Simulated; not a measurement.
Program: an electronic-structure code.

The input (input.yaml):

```yaml
crystal:
  lattice:
    - [7.398, 0.0, 0.0]
    - [-3.699, 6.406856, 0.0]
    - [0.0, 0.0, 11.0]
  atoms:
    - { symbol: C, position: [0.0, 0.0, 0.0909091] }
    - { symbol: C, position: [0.2222222, 0.1111111, 0.0909091] }
    - { symbol: C, position: [0.0, 0.3333333, 0.0909091] }
    - { symbol: C, position: [0.2222222, 0.4444444, 0.0909091], spin: 0.08 }
    - { symbol: C, position: [0.0, 0.6666667, 0.0909091] }
    - { symbol: C, position: [0.2222222, 0.7777778, 0.0909091], spin: 0.08 }
    - { symbol: C, position: [0.3333333, 0.0, 0.0909091] }
    - { symbol: C, position: [0.5555556, 0.1111111, 0.0909091], spin: 0.07 }
    - { symbol: C, position: [0.3333333, 0.3333333, 0.0909091] }
    - { symbol: C, position: [0.5555556, 0.4444444, 0.0909091], spin: 0.07 }
    - { symbol: C, position: [0.3333333, 0.6666667, 0.0909091] }
    - { symbol: C, position: [0.5555556, 0.7777778, 0.0909091], spin: 0.08 }
    - { symbol: C, position: [0.6666667, 0.0, 0.0909091] }
    - { symbol: C, position: [0.8888889, 0.1111111, 0.0909091] }
    - { symbol: C, position: [0.6666667, 0.3333333, 0.0909091] }
    - { symbol: C, position: [0.8888889, 0.4444444, 0.0909091], spin: 0.07 }
    - { symbol: C, position: [0.6666667, 0.6666667, 0.0909091] }
    - { symbol: C, position: [0.8888889, 0.7777778, 0.0909091] }
    - { symbol: C, position: [0.1271994, 0.5702577, 0.1663636] }
    - { symbol: H, position: [0.1168515, 0.7040219, 0.1990909] }
    - { symbol: H, position: [-0.0062021, 0.42567, 0.1990909] }
    - { symbol: H, position: [0.2710492, 0.5797825, 0.1990909] }
magnetization:
  spin_polarized: true
basis:
  ecutwfc: 420.0
kpoints:
  mp_grid: { grid: [2, 2, 1] }
hamiltonian:
  xc: lda
scf:
  occupations: { method: gaussian, width: 0.02 }
  lower_state_search: "off"
  max_iter: 100
neb:
  images: 3
  f_tol: 0.05
  max_iterations: 8
  order_check: false
  final_atoms:
    - { symbol: C, position: [0.0, 0.0, 0.0909090909] }
    - { symbol: C, position: [0.2222222217, 0.11111111, 0.0909090909] }
    - { symbol: C, position: [-1.6e-09, 0.3333333301, 0.0909090909] }
    - { symbol: C, position: [0.22222222, 0.4444444401, 0.0909090909] }
    - { symbol: C, position: [-3.3e-09, 0.6666666601, 0.0909090909] }
    - { symbol: C, position: [0.2222222184, 0.7777777702, 0.0909090909] }
    - { symbol: C, position: [0.3333333333, 0.0, 0.0909090909] }
    - { symbol: C, position: [0.555555555, 0.11111111, 0.0909090909] }
    - { symbol: C, position: [0.3333333317, 0.3333333301, 0.0909090909] }
    - { symbol: C, position: [0.5555555534, 0.4444444401, 0.0909090909] }
    - { symbol: C, position: [0.3333333301, 0.6666666601, 0.0909090909] }
    - { symbol: C, position: [0.5555555517, 0.7777777702, 0.0909090909] }
    - { symbol: C, position: [0.6666666667, 0.0, 0.0909090909] }
    - { symbol: C, position: [0.8888888883, 0.11111111, 0.0909090909] }
    - { symbol: C, position: [0.666666665, 0.3333333301, 0.0909090909] }
    - { symbol: C, position: [0.8888888867, 0.4444444401, 0.0909090909] }
    - { symbol: C, position: [0.6666666634, 0.6666666601, 0.0909090909] }
    - { symbol: C, position: [0.8888888851, 0.7777777702, 0.0909090909] }
    - { symbol: C, position: [0.4605327286, 0.9035910163, 0.1663636364] }
    - { symbol: H, position: [0.4501848422, 1.03735518, 0.1990909091] }
    - { symbol: H, position: [0.3271312754, 0.7590033204, 0.1990909091] }
    - { symbol: H, position: [0.6043825331, 0.9131158673, 0.1990909091] }
  spring: -5.0
```

Run as:

```bash
$ dft run input.yaml --threads 2 --pin off --max-ram 5120MiB --backend cpu --events-out ev --progress --plain --runs-dir out
```

Task: What happens when this is run?

Result: The input was rejected before any iteration.

```
Error: invalid value for `neb.spring`: must be finite and > 0; got -5 eV/Å²
```

Cost: the LDA path search behind this (22 atoms in its input) lasted 0.03 s of wall time on 2 threads of Intel Xeon Platinum 8488C (Sapphire Rapids). The host was shared, so the time is rough. The program was a development build.
